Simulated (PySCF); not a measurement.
Computed properties of BH₂F, SMILES BF

BH2F, SMILES BF. Geometry optimised at PBE0-D3(BJ)/def2-TZVPD. Other conformers were not sampled. All values are computed for the isolated molecule unless a solvent is named; none is compared with measurement here.

**Structure.** The optimised structure has C2v symmetry. All 6 harmonic modes at PBE0-D3(BJ)/def2-TZVPD (PySCF) are real, so it is a minimum.

**Vibrations.** The strongest infrared lines (harmonic, unscaled, degenerate partners summed) lie at 1358 cm⁻¹ (179 km/mol, B 53 %, H 28 %, F 18 %), 2677 cm⁻¹ (175 km/mol, H 87 %, B 13 %), 2573 cm⁻¹ (72 km/mol, H 96 %). The softest mode is at 1014 cm⁻¹ and the zero-point energy is 14.1 kcal/mol.

**Electronic structure.** PBE0/def2-TZVPD (PySCF) places the frontier levels at -9.35 and -1.22 eV, a gap of 8.13 eV, and gives a dipole moment of 0.75 D and a mean polarisability of 17.0 bohr³.

**Excitations.** TDDFT-ωB97X/def2-TZVPD (PySCF) has S1 at 6.20 eV (200 nm, f = 0.000, dark); the most intense of the 10 singlets computed lies at 11.22 eV (f = 0.28). T1 (TDA) is at 5.65 eV. No vertical singlet excitation falls in the visible range (under 3.1 eV).

**NMR.** GIAO shifts at KT2/pcSseg-2 (PySCF) (non-relativistic, atoms alike by connectivity averaged): ¹H at 5.7 ppm against TMS; ¹⁹F at -12.5 ppm against CFCl3; ¹¹B at 45.1 ppm against BF3.
